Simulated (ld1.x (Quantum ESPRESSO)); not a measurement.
# PBEsol TM dataset for tellurium (Te), scalar-relativistic all-electron reference.

ld1.x (Quantum ESPRESSO) 7.5 was run on this input:

```
&input
   title='Te', zed=52., rel=1, dft='PBESOL', iswitch=3,
   config='[Kr] 4d10 5s2 5p3',
   nld=3, rlderiv=2.25, eminld=-6.0, emaxld=5.0, deld=0.02
 /
 &inputp
   pseudotype=2, tm=.true., lloc=-2, rcloc=2.05,
   nlcc=.true., rcore=1.15,
   file_pseudopw='Te.UPF', file_wfcaegen='ae.wfc', file_wfcncgen='nc.wfc', file_beta='beta', file_chi='chi'
 /
3
5S  1  0   2.00   0.00  1.40  1.40  0.0
5P  2  1   3.00   0.00  2.05  2.05  0.0
4D  3  2  10.00   0.00  1.35  1.35  0.0
 &test
   configts(1)='4d10 5s2 5p3'
 /
```

Command:

```bash
ld1.x < Te.in > Te.out
```

Output (shortened: banner, matrices, multipoles, cross overlaps and the repeated all-electron block are left out):

```
Program LD1 v.7.5
     --------------------------- All-electron run ----------------------------

     Te
     scalar relativistic calculation

     atomic number is 52.00
     dft =PBESOL   lsd =0 sic =0 latt =0  beta=0.20 tr2=1.0E-14
     Exchange-correlation= PBESOL
                           (   1   4  10   8   0   0   0)
     mesh =1245 r(mesh) =  99.36066 a.u. xmin = -7.00 dx = 0.01250
     1 Ry =  13.60569312 eV, c = 137.03599908

     n l     nl                  e(Ry)          e(Ha)          e(eV)
     1 0     1S 1( 2.00)     -2324.2068     -1162.1034    -31622.4449
     2 0     2S 1( 2.00)      -357.0032      -178.5016     -4857.2765
     2 1     2P 1( 6.00)      -320.5973      -160.2987     -4361.9490
     3 0     3S 1( 2.00)       -71.5623       -35.7811      -973.6543
     3 1     3P 1( 6.00)       -59.7301       -29.8650      -812.6689
     4 0     4S 1( 2.00)       -12.7311        -6.3656      -173.2155
     4 1     4P 1( 6.00)        -9.0622        -4.5311      -123.2977
     3 2     3D 1(10.00)       -41.8284       -20.9142      -569.1038
     4 2     4D 1(10.00)        -3.7209        -1.8604       -50.6250
     5 0     5S 1( 2.00)        -1.7277        -0.8639       -23.5069
     5 1     5P 1( 3.00)        -1.0082        -0.5041       -13.7168

     final scf error:  9.6E-15 reached in  23 iterations

     Etot =  -13582.457072 Ry,   -6791.228536 Ha, -184798.742778 eV

     Ekin =   14230.331534 Ry,    7115.165767 Ha,  193613.523888 eV
     Encl =  -32829.813800 Ry,  -16414.906900 Ha, -446672.371844 eV
     Eh   =    5361.687286 Ry,    2680.843643 Ha,   72949.471838 eV
     Exc  =    -344.662092 Ry,    -172.331046 Ha,   -4689.366659 eV

     normalization and overlap integrals

     s(1S/1S) =  1.000000  <r> =   0.0278  <r2> =    0.0010  r(max) =   0.0178
     s(2S/2S) =  1.000000  <r> =   0.1199  <r2> =    0.0169  r(max) =   0.1014
     s(2P/2P) =  1.000000  <r> =   0.1048  <r2> =    0.0134  r(max) =   0.0810
     s(3S/3S) =  1.000000  <r> =   0.3223  <r2> =    0.1187  r(max) =   0.2934
     s(3P/3P) =  1.000000  <r> =   0.3204  <r2> =    0.1191  r(max) =   0.2861
     s(4S/4S) =  1.000000  <r> =   0.7646  <r2> =    0.6610  r(max) =   0.7038
     s(4P/4P) =  1.000000  <r> =   0.8211  <r2> =    0.7691  r(max) =   0.7399
     s(3D/3D) =  1.000000  <r> =   0.2969  <r2> =    0.1044  r(max) =   0.2372
     s(4D/4D) =  1.000000  <r> =   0.9711  <r2> =    1.1084  r(max) =   0.8076
     s(5S/5S) =  1.000000  <r> =   2.0292  <r2> =    4.6508  r(max) =   1.7749
     s(5P/5P) =  1.000000  <r> =   2.4744  <r2> =    6.9787  r(max) =   2.1144

     ------------------------ End of All-electron run ------------------------

     --------------------- Generating NC pseudopotential ---------------------

      Generating local potential from pseudized AE potential:
      Matching radius rcloc =   2.0500
      Enforcing V''(0)=0 (lloc=-2)

      Local pseudo, rcloc= 2.062 Estimated cut-off energy=     7.37 Ry

      Computing core charge for nlcc:

       r > 1.16 : true rho core
       r < 1.16 : rho core = a sin(br)/r    a=   8.28  b=   2.32

      Integrated core pseudo-charge :   5.27

      Wfc   5S  rcut= 1.417  Using Troullier-Martins method

      Wfc   5P  rcut= 2.062  Using Troullier-Martins method

      Wfc   4D  rcut= 1.348  Using Troullier-Martins method

     ------------------- End of pseudopotential generation -------------------

     Computing logarithmic derivative in   2.23675
     Computing logarithmic derivative in   2.23675
     Computing the partial wave expansion
     R is outside the sphere for l=    0 j= 0.00
     R is outside the sphere for l=    1 j= 0.00
     R is outside the sphere for l=    2 j= 0.00

     ---------------------- Testing the pseudopotential ----------------------

     Te
     scalar relativistic calculation

     atomic number is 52.00   valence charge is 16.00
     dft =PBESOL   lsd =0 sic =0 latt =0  beta=0.20 tr2=1.0E-14
     mesh =1245 r(mesh) =  99.36066 xmin = -7.00 dx = 0.01250

     n l     nl             e AE (Ry)        e PS (Ry)    De AE-PS (Ry)
     3 2     4D   1(10.00)       -3.72087       -3.72089        0.00002
     1 0     5S   1( 2.00)       -1.72772       -1.72771       -0.00001
     2 1     5P   1( 3.00)       -1.00816       -1.00817        0.00000

     eps = 9.8E-15  iter =  6

     Etot =  -13582.457072 Ry,   -6791.228536 Ha, -184798.742778 eV
     Etotps =  -197.244791 Ry,     -98.622395 Ha,   -2683.652090 eV

     Ekin =     128.143833 Ry,      64.071917 Ha,    1743.485671 eV
     Encl =    -336.205075 Ry,    -168.102537 Ha,   -4574.303077 eV
     Ehrt =     150.146104 Ry,      75.073052 Ha,    2042.841821 eV
     Ecxc =     -31.350704 Ry,     -15.675352 Ha,    -426.548059 eV
     (Ecc =      -7.361327 Ry,      -3.680664 Ha,    -100.155957 eV)
     Epseu=    -107.978949 Ry,     -53.989475 Ha,   -1469.128446 eV

     ---------------------- End of pseudopotential test ----------------------
```

Generation and configuration tests took about 2 s on one core of a shared server CPU.
